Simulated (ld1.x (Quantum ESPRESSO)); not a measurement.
**Pseudopotential generation for Cu: RRKJ, BLYP, scalar-relativistic.**

Input for ld1.x (Quantum ESPRESSO) 7.5:

```
&input
   title='Cu', zed=29., rel=1, dft='BLYP', iswitch=3,
   config='[Ar] 3d10 4s0.5 4p0',
   nld=3, rlderiv=2.15, eminld=-8.0, emaxld=5.0, deld=0.04
 /
 &inputp
   pseudotype=2, tm=.false., lloc=1,
   nlcc=.true., rcore=0.45,
   file_pseudopw='Cu.UPF', file_wfcaegen='ae.wfc', file_wfcncgen='nc.wfc', file_beta='beta', file_chi='chi'
 /
3
4S  1  0   0.50   0.00  1.95  1.95  0.0
3D  3  2  10.00   0.00  1.55  1.55  0.0
3P  2  1   6.00   0.00  0.65  0.65  0.0
 &test
   configts(1)='3p6 3d10 4s0.5 4p0'
 /
```

Command:

```bash
ld1.x < Cu.in > Cu.out
```

Output (shortened: banner, matrices, multipoles, cross overlaps and the repeated all-electron block are left out):

```
[... start of the log left out ...]
     Exc  =    -135.627594 Ry,     -67.813797 Ha,   -1845.307425 eV

     normalization and overlap integrals

     s(1S/1S) =  1.000000  <r> =   0.0521  <r2> =    0.0037  r(max) =   0.0341
     s(2S/2S) =  1.000000  <r> =   0.2352  <r2> =    0.0653  r(max) =   0.1960
     s(2P/2P) =  1.000000  <r> =   0.2064  <r2> =    0.0523  r(max) =   0.1585
     s(3S/3S) =  1.000000  <r> =   0.7122  <r2> =    0.5870  r(max) =   0.6112
     s(3P/3P) =  1.000000  <r> =   0.7498  <r2> =    0.6660  r(max) =   0.6189
     s(3D/3D) =  1.000000  <r> =   1.0336  <r2> =    1.5051  r(max) =   0.6036
     s(4S/4S) =  1.000000  <r> =   2.7394  <r2> =    8.7477  r(max) =   2.1874
     s(4P/4P) =  1.000000  <r> =   3.9556  <r2> =   18.5896  r(max) =   3.0655

     ------------------------ End of All-electron run ------------------------

     --------------------- Generating NC pseudopotential ---------------------

      Generating local pot.: lloc=1, matching radius rcloc =   0.6500

      Computing core charge for nlcc:

       r > 0.45 : true rho core
       r < 0.45 : rho core = a sin(br)/r    a=  15.94  b=   5.32

      Integrated core pseudo-charge :   3.31

      Wfc   4S  rcut= 1.930  Estimated cut-off energy=       32.65 Ry
     l=   0 Node at 0.47601980
      This function has    1 nodes for 0 < r <    1.930

 %%%%%%%%%%%%%%%%%%%%%%%%%%%%%%%%%%%%%%%%%%%%%%%%%%%%%%%%%%%%%%%%%%%%%%%%%%%%%%
     Error in routine compute_phi (1):
     phi has nodes before r_c
 %%%%%%%%%%%%%%%%%%%%%%%%%%%%%%%%%%%%%%%%%%%%%%%%%%%%%%%%%%%%%%%%%%%%%%%%%%%%%%

     stopping ...
```

The run stopped because the RRKJ expansion in Bessel functions gave a pseudo-wave with a node inside its radius.

The run took about 0.09 s on one core of a shared server CPU.
